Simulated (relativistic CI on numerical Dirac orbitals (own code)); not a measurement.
# Level scheme of Rf LXIV

Computed by Dirac-Coulomb-Breit CI, orbitals from a KLI potential per configuration, model QED, unscaled Slater integrals (own radial code, finite nucleus).

Configuration list (outside the closed core [Ar] 3d10): 4s²4p⁶4d⁵, 4s²4p⁶4d⁴4f, 4s²4p⁵4d⁶, 4s²4p⁵4d⁵4f, 4s4p⁶4d⁶, 4s4p⁶4d⁵4f, 4s²4p⁶4d³4f5s, 4s²4p⁶4d⁴5s, 4s²4p⁶4d⁴5p, 4s²4p⁶4d⁴5d, 4s²4p⁵4d⁵5s, 4s²4p⁶4d⁴5f, 4s²4p⁶4d³5s5p, 4p⁶4d⁶4f, 4s²4p⁶4d⁴5g, 4s4p⁶4d⁴4f5s, 4s²4p⁶4d⁴6s, 4p⁶4d⁷, 4p⁵4d⁸, 4p⁵4d⁷4f, 4s²4p⁶4d³5s², 4s²4p⁶4d²4f5s², 4s²4p⁵4d³4f5s², 4s4p⁶4d³4f5s². Double excitations out of closed p, d and f shells are left out; levels of such configurations are missing from the list, as are those of other unlisted configurations, and high levels can miss mixing partners. These lack a partner that the ground configuration has and come out too high: 4s²4p⁵4d⁵5s.

The lowest level is 4s²4p⁶4d⁵ ²D5/2, with 28 % of that term; Hund's rules for 4s²4p⁶4d⁵ give ⁶S with J = 5/2, of which the calculation keeps J, while another term leads.

```
No.  Configuration  Term     J  E (cm⁻¹)   %  Lifetime (s)  jj configuration (%)
  1      4s²4p⁶4d⁵    ²D   5/2         0  28                          4d5/2 (99)
  2      4s²4p⁶4d⁵    ⁶S   5/2    793157  29      7.01e-08  4d3/2^3 4d5/2^2 (98)
  3      4s²4p⁶4d⁵    ⁴G   7/2    852246  29      1.61e-07  4d3/2^3 4d5/2^2 (99)
  4      4s²4p⁶4d⁵    ²H  11/2    860026  47                4d3/2^3 4d5/2^2 (99)
  5      4s²4p⁶4d⁵    ⁴D   3/2    865019  37      7.95e-08  4d3/2^3 4d5/2^2 (99)
  6      4s²4p⁶4d⁵    ²G   9/2    890707  38      9.61e-05  4d3/2^3 4d5/2^2 (99)
  7      4s²4p⁶4d⁵    ²D   5/2    915608  41      6.18e-06  4d3/2^3 4d5/2^2 (99)
  8      4s²4p⁶4d⁵    ²F   7/2    934245  39      3.85e-06  4d3/2^3 4d5/2^2 (99)
  9      4s²4p⁶4d⁵    ²S   1/2    943592  37      2.42e-05  4d3/2^3 4d5/2^2 (98)
 10      4s²4p⁶4d⁵    ²D   3/2   1046827  67      1.20e-06  4d3/2^3 4d5/2^2 (98)
 11      4s²4p⁶4d⁵    ⁶S   5/2   1639490  40      3.86e-08  4d3/2^2 4d5/2^3 (98)
 12      4s²4p⁶4d⁵    ⁴D   7/2   1688243  52      6.53e-08  4d3/2^2 4d5/2^3 (99)
 13      4s²4p⁶4d⁵    ⁴G  11/2   1690497  51      9.77e-08  4d3/2^2 4d5/2^3 (99)
 14      4s²4p⁶4d⁵    ⁴G   9/2   1701312  65      9.76e-08  4d3/2^2 4d5/2^3 (99)
 15      4s²4p⁶4d⁵    ²I  13/2   1719514  99      5.05e-07  4d3/2^2 4d5/2^3 (99)
 16      4s²4p⁶4d⁵    ⁴D   1/2   1729388  79      5.19e-08  4d3/2^2 4d5/2^3 (99)
 17      4s²4p⁶4d⁵    ²F   5/2   1742619  42      7.21e-08  4d3/2^2 4d5/2^3 (99)
 18      4s²4p⁶4d⁵    ⁴P   3/2   1743884  54      4.18e-08  4d3/2^2 4d5/2^3 (99)
 19      4s²4p⁶4d⁵    ²H   9/2   1775733  52      6.72e-08  4d3/2^2 4d5/2^3 (99)
 20      4s²4p⁶4d⁵    ²G   7/2   1784772  61      2.05e-07  4d3/2^2 4d5/2^3 (99)
 21      4s²4p⁶4d⁵    ²D   3/2   1794983  80      1.59e-07  4d3/2^2 4d5/2^3 (98)
 22      4s²4p⁶4d⁵    ⁴F   5/2   1799247  66      6.00e-08  4d3/2^2 4d5/2^3 (99)
 23      4s²4p⁶4d⁵    ⁴P   1/2   1835754  51      8.91e-08  4d3/2^2 4d5/2^3 (97)
 24      4s²4p⁶4d⁵    ²G   7/2   1837166  49      1.28e-07  4d3/2^2 4d5/2^3 (99)
 25      4s²4p⁶4d⁵    ²G   9/2   1880803  81      2.41e-07  4d3/2^2 4d5/2^3 (99)
 26      4s²4p⁶4d⁵    ²P   3/2   1959237  74      2.32e-07  4d3/2^2 4d5/2^3 (99)
 27      4s²4p⁶4d⁵    ²D   5/2   1989362  83      1.52e-07  4d3/2^2 4d5/2^3 (99)
 28      4s²4p⁶4d⁵    ⁴P   5/2   2553213  32      2.76e-08    4d3/2 4d5/2^4 (99)
 29      4s²4p⁶4d⁵    ²F   7/2   2605429  28      3.95e-08    4d3/2 4d5/2^4 (99)
 30      4s²4p⁶4d⁵    ²H  11/2   2613920  52      5.24e-08    4d3/2 4d5/2^4 (99)
```

Energies count from the lowest computed level; lifetimes are radiative, by E1, M1, E2, M2, E3 decay to levels of this space only; some are left blank where a channel outside the calculation adds to the decay or the decay crosses a small, uncertain gap. Filled j subshells are mostly left out of the jj labels.

The mean weight of the leading LS term, summed over parents, in these 30 levels is 53 %, and that of the leading jj configuration (from the same eigenvectors) 99 %, so jj coupling describes them better and the LS labels are nominal.

At this charge energies of transitions that change n are usually good to better than 1 %, and those within a shell (Δn = 0) to a few per cent.

LS names give the leading component of a level, which can be under half, so a name can repeat, a term be missing and a line seem to break the LS rules.

The calculation behind this took 12 s of wall time on one thread of Intel Xeon 6975P-C (Granite Rapids). The host was shared, so the time is rough.
